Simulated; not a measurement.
Program: an electronic-structure code.

Input:

```yaml
crystal:
  periodic: [false, false, false]
  atoms:
    - { symbol: Ga, position_ang: [0.130491, 0.495923, 0.605019] }
    - { symbol: "N", position_ang: [0.0868, -0.514688, 2.145762] }
    - { symbol: H, position_ang: [-0.828602, -0.927777, 2.359671] }
    - { symbol: H, position_ang: [0.786024, -1.26569, 2.168615] }
    - { symbol: Cl, position_ang: [1.925177, 0.740062, -0.570636] }
    - { symbol: Cl, position_ang: [-1.766312, 0.279586, -0.841579] }
    - { symbol: O, position_ang: [-0.680987, 2.237551, 1.001798] }
    - { symbol: Al, position_ang: [-2.27359, 2.40088, 0.02441] }
    - { symbol: H, position_ang: [-3.511111, 2.281522, 1.028686] }
    - { symbol: H, position_ang: [-2.163148, 3.450925, -1.165344] }
    - { symbol: H, position_ang: [-0.618441, 2.500808, 1.938798] }
basis:
  gaussian: { orbitals: def2-SVP }
hamiltonian:
  xc: pbe
neb:
  order_check: false
  images: 7
  f_tol: 0.05
  max_iterations: 8
  optimiser: lbfgs
  climbing: true
  final_atoms:
    - { symbol: Ga, position_ang: [-0.48835339, 0.36223183, 0.241729] }
    - { symbol: "N", position_ang: [0.11692613, -0.04829321, 2.20097235] }
    - { symbol: H, position_ang: [-0.27314191, -0.94343622, 2.52868257] }
    - { symbol: H, position_ang: [1.14387457, -0.08736438, 2.26978429] }
    - { symbol: Cl, position_ang: [1.45237391, 0.49796527, -0.75815278] }
    - { symbol: Cl, position_ang: [-1.70393994, -1.40511789, -0.18512895] }
    - { symbol: O, position_ang: [-1.35605817, 1.90759148, 0.59240275] }
    - { symbol: Al, position_ang: [-2.25630804, 3.17578755, -0.13736327] }
    - { symbol: H, position_ang: [-2.55664552, 3.1783009, -1.70909346] }
    - { symbol: H, position_ang: [-2.76097083, 4.33055875, 0.84705931] }
    - { symbol: H, position_ang: [-0.23145581, 0.71087792, 2.80430818] }
  initial_path:
    images:
      - { positions_ang: [[0.130491, 0.495923, 0.605019], [0.0868, -0.514688, 2.145762], [-0.828602, -0.927777, 2.359671], [0.786024, -1.26569, 2.168615], [1.925177, 0.740062, -0.570636], [-1.766312, 0.279586, -0.841579], [-0.680987, 2.237551, 1.001798], [-2.27359, 2.40088, 0.02441], [-3.511111, 2.281522, 1.028686], [-2.163148, 3.450925, -1.165344], [-0.618441, 2.500808, 1.938798]] }
      - { positions_ang: [[0.1112611, 0.38897085, 0.44596292], [0.05296509, -0.40753087, 2.16964228], [-0.85729391, -0.7972469, 2.44753936], [0.78922242, -0.90880242, 2.33344364], [1.9542003, 0.598258, -0.6925989], [-1.78318594, 0.23840248, -0.94032007], [-0.66507043, 2.15262075, 0.93233898], [-2.25115034, 2.46298332, 0.10261872], [-3.44035063, 2.18010693, 0.64002317], [-2.25052987, 3.60850916, -0.65866448], [-0.5737668, 2.1628307, 1.91521438]] }
      - { positions_ang: [[0.09203121, 0.28201871, 0.28690684], [0.01913018, -0.30037374, 2.19352256], [-0.88598581, -0.66671681, 2.53540772], [0.79242083, -0.55191485, 2.49827229], [1.9832236, 0.456454, -0.8145618], [-1.80005987, 0.19721896, -1.03906114], [-0.64915386, 2.06769051, 0.86287997], [-2.22871067, 2.52508663, 0.18082744], [-3.36959027, 2.07869187, 0.25136034], [-2.33791174, 3.76609333, -0.15198496], [-0.52909259, 1.8248534, 1.89163075]] }
      - { positions_ang: [[0.07280131, 0.17506656, 0.12785075], [-0.01470473, -0.19321661, 2.21740284], [-0.91467772, -0.53618671, 2.62327608], [0.79561925, -0.19502727, 2.66310093], [2.0122469, 0.31465, -0.93652471], [-1.81693381, 0.15603543, -1.13780221], [-0.63323728, 1.98276026, 0.79342095], [-2.20627101, 2.58718995, 0.25903616], [-3.2988299, 1.9772768, -0.13730249], [-2.42529361, 3.92367749, 0.35469455], [-0.48441839, 1.4868761, 1.86804713]] }
      - { positions_ang: [[0.05357141, 0.06811441, -0.03120533], [-0.04853964, -0.08605948, 2.24128312], [-0.94336962, -0.40565661, 2.71114444], [0.79881766, 0.16186031, 2.82792958], [2.04127019, 0.172846, -1.05848761], [-1.83380774, 0.11485191, -1.23654328], [-0.61732071, 1.89783001, 0.72396193], [-2.18383134, 2.64929326, 0.33724488], [-3.22806954, 1.87586174, -0.52596532], [-2.51267549, 4.08126165, 0.86137407], [-0.43974418, 1.1488988, 1.84446351]] }
      - { positions_ang: [[-0.08190979, 0.14164377, 0.03702825], [-0.0071732, -0.07661792, 2.23120542], [-0.7758127, -0.54010151, 2.66552898], [0.88508189, 0.09955413, 2.68839326], [1.89404612, 0.25412582, -0.9834039], [-1.80134079, -0.26514054, -0.9736897], [-0.80200508, 1.90027038, 0.69107214], [-2.20195052, 2.78091683, 0.21859285], [-3.06021353, 2.20147153, -0.82174735], [-2.57474932, 4.14358593, 0.85779538], [-0.38767209, 1.03939358, 2.08442468]] }
      - { positions_ang: [[-0.21739099, 0.21517312, 0.10526183], [0.03419325, -0.06717635, 2.22112773], [-0.60825577, -0.67454642, 2.61991351], [0.97134612, 0.03724796, 2.54885694], [1.74682205, 0.33540564, -0.90832019], [-1.76887384, -0.64513299, -0.71083611], [-0.98668944, 1.90271075, 0.65818234], [-2.22006969, 2.9125404, 0.09994081], [-2.89235753, 2.52708132, -1.11752939], [-2.63682316, 4.2059102, 0.85421669], [-0.3356, 0.92988836, 2.32438584]] }
      - { positions_ang: [[-0.35287219, 0.28870248, 0.17349542], [0.07555969, -0.05773478, 2.21105004], [-0.44069884, -0.80899132, 2.57429804], [1.05761034, -0.02505821, 2.40932061], [1.59959798, 0.41668546, -0.83323648], [-1.73640689, -1.02512544, -0.44798253], [-1.17137381, 1.90515111, 0.62529254], [-2.23818887, 3.04416397, -0.01871123], [-2.72450152, 2.85269111, -1.41331142], [-2.69889699, 4.26823447, 0.850638], [-0.2835279, 0.82038314, 2.56434701]] }
      - { positions_ang: [[-0.48835339, 0.36223183, 0.241729], [0.11692613, -0.04829321, 2.20097235], [-0.27314191, -0.94343622, 2.52868257], [1.14387457, -0.08736438, 2.26978429], [1.45237391, 0.49796527, -0.75815278], [-1.70393994, -1.40511789, -0.18512895], [-1.35605817, 1.90759148, 0.59240275], [-2.25630804, 3.17578755, -0.13736327], [-2.55664552, 3.1783009, -1.70909346], [-2.76097083, 4.33055875, 0.84705931], [-0.23145581, 0.71087792, 2.80430818]] }
  n_images: 5
```

Run as:

```bash
$ dft run input.yaml --threads 4 --pin off --max-ram 5120MiB --backend cpu --events-out ev --progress --plain --runs-dir out
```

**Question.** What happens when this is run?

**Answer.** The program refused the input.

```
Error: YAML parse error: error: line 49 column 3: unknown field `n_images`, expected one of images, spring, climbing, order_check, relax_end_points, f_tol, exx_force_gate, max_iterations, max_displacement, density_extrapolation, optimiser, initial_path, freeze_fraction, magnetization_jump, magnetization_bend, levels_near_fermi, parallel_images, constraints, final_atoms
  --> <input>:49:3
   |
47 |       - { positions_ang: [[-0.35287219, 0.28870248, 0.17349542], [0…
48 |       - { positions_ang: [[-0.48835339, 0.36223183, 0.241729], [0.1…
49 |   n_images: 5
   |   ^ unknown field `n_images`, expected one of images, spring, climbing, order_check, relax_end_points, f_tol, exx_force_gate, max_iterations, max_displacement, density_extrapolation, optimiser, initial_path, freeze_fraction, magnetization_jump, magnetization_bend, levels_near_fermi, parallel_images, constraints, final_atoms
```

The PBE/def2-SVP path search behind this (11 atoms in its input) lasted 0.02 s of wall time on 4 threads of Arm Neoverse V2. The host was shared with other jobs. The program was a development build.
